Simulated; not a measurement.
A set of 12 reactions (group exchange), with CCSD(T)/CBS values in kJ/mol:

```tsv
reaction	ΔE
`CO[SiH](C)[SeH]` + `[OH][GeH2][SH]` → `[OH][GeH]([SH])[SeH]` + `CO[SiH2]C`	14.1
`B[SiH](F)CC=N` + `C=C` → `B[SiH](F)C=C` + `CC=N`	-1.8
`CCBr` + `c1ccccc1` → `Cc1ccccc1` + `CBr`	-0.5
`CCCC(C)O` + `CCC` → `CCCC(C)C(C)C` + H₂O	-38.5
`O=[CH][GeH2][Cl]` + `C/N=C\N` → `N/C=N\CC=O` + `[Cl][GeH3]`	-24.7
`C[CH](C)[AlH][NH2]` + `[SiH2]1[SiH2]S1` → `[NH2][AlH][SiH]1[SiH2]S1` + `CCC`	-53.9
`C#[C][Al]([F])[F]` + `CC[SeH]` → `[F][Al]([F])[SeH]` + `C#CCC`	-80.0
`O[SiH]([SiH3])Cl` + `BC(=C)SC` → `B[SiH]([SiH3])Cl` + `C=C(O)SC`	198.9
`CCCCCCCO` + `C=C` → `C=CCCCCCC` + CH₃OH	0.4
`CCC` + `[OH][GeH]` → `C[CH2][Ge][OH]` + CH₄	-42.8
`[F][In]([Cl])[SeH]` + `[SeH][SiH2][SeH]` → `[SeH][SiH]([SeH])[SeH]` + `[F][InH][Cl]`	38.2
`[CH3][AlH][C](=N)[SeH]` + `F[SiH](F)F` → `F[Si](F)(F)[SeH]` + `[CH3][AlH][CH]=N`	-54.4
```

Gas-phase electronic energies from the program, PBE0-D4/def2-TZVP geometries. CBS: MP2 limit from def2 TZ/QZ plus the TZ coupled-cluster correction, frozen cores. This one scheme is used for every species. Double bonds are as drawn, so ΔE can hold a change between cis and trans. DFT in def2-TZVPP. B3LYP here is the variant with VWN-RPA as its local correlation; programs differ in this. Elements past krypton have def2 core potentials. For Br, Ge, In, Se outer-core shells are correlated without core-valence functions, which leaves a few kJ/mol of doubt a bond. Scalar relativity is left out up to krypton. Each species was taken in one conformer, which may not be the lowest.

(1) Give the mean, mean absolute and largest difference (level minus CCSD(T)/CBS, kJ/mol) for: PBE0-D4, B3LYP-D4, B2PLYP, PBE, r2SCAN, PBE0, B3LYP, HF/def2-TZVPP, CCSD/def2-TZVPP, HF/def2-QZVPP, MP2/def2-QZVPP, SCS-MP2/def2-QZVPP, HF/CBS(def2), MP2/CBS(def2). (Best estimate.)

The largest T1 diagnostic in the set is 0.016, for `[OH][GeH]` (customary mark 0.02).

CCSD(T)/CBS is a level of theory with its own doubt, and the functionals carry their triple-zeta basis error, so these figures describe this set and don't rank the functionals.

Answers

(1) The program gave:
```json
{"level": "PBE0-D4", "mean": "-3.3", "mean absolute": "5.5", "largest": "-19.1"}
{"level": "B3LYP-D4", "mean": "0.3", "mean absolute": "4.1", "largest": "14.7"}
{"level": "B2PLYP", "mean": "2.3", "mean absolute": "3.9", "largest": "19.4"}
{"level": "PBE", "mean": "-0.9", "mean absolute": "8.1", "largest": "-26.8"}
{"level": "r2SCAN", "mean": "-0.2", "mean absolute": "4.7", "largest": "18.6"}
{"level": "PBE0", "mean": "-1.6", "mean absolute": "6.3", "largest": "20.5"}
{"level": "B3LYP", "mean": "3.1", "mean absolute": "6.7", "largest": "32.8"}
{"level": "HF/def2-TZVPP", "mean": "4.2", "mean absolute": "9.7", "largest": "38.5"}
{"level": "CCSD/def2-TZVPP", "mean": "1.0", "mean absolute": "2.4", "largest": "7.5"}
{"level": "HF/def2-QZVPP", "mean": "4.5", "mean absolute": "9.9", "largest": "38.1"}
{"level": "MP2/def2-QZVPP", "mean": "0.0", "mean absolute": "3.6", "largest": "11.3"}
{"level": "SCS-MP2/def2-QZVPP", "mean": "1.8", "mean absolute": "2.9", "largest": "8.5"}
{"level": "HF/CBS(def2)", "mean": "4.5", "mean absolute": "10.0", "largest": "38.0"}
{"level": "MP2/CBS(def2)", "mean": "-0.3", "mean absolute": "3.8", "largest": "12.2"}
```

Wall times of runs on species here (3 to 26 atoms): PBE0-D4/def2-TZVPP single point (45 runs), 0.2 to 9 s each on 2 to 6 threads, plus one NVIDIA H100 GPU for 7 of the runs; B3LYP-D4/def2-TZVPP single point (45 runs), 0.25 to 12 s each on 2 to 6 threads, plus one NVIDIA H100 GPU for 7 of the runs; CCSD(T)/def2-QZVPP single point (5 runs), 1.4 to 87 s each on 2 threads, plus one NVIDIA H100 GPU for 2 of the runs; PBE0-D4/def2-TZVP relaxation (45 runs), 0.8 to 63 s each on 2 to 6 threads, plus one NVIDIA H100 GPU for 8 of the runs; CCSD(T)/def2-TZVPP single point (45 runs), 0.3 s to 13 min each on 2 to 6 threads, plus one NVIDIA H100 GPU for 8 of the runs; PBE0-D4/def2-TZVP vibrational analysis (31 runs), 0.8 s to 3.3 min each on 2 to 4 threads, plus one NVIDIA H100 GPU for 2 of the runs. They ran on various AMD EPYC, Arm Neoverse and Intel Xeon processors (where recorded). Some hosts and some GPUs were shared, and the program was a development build.
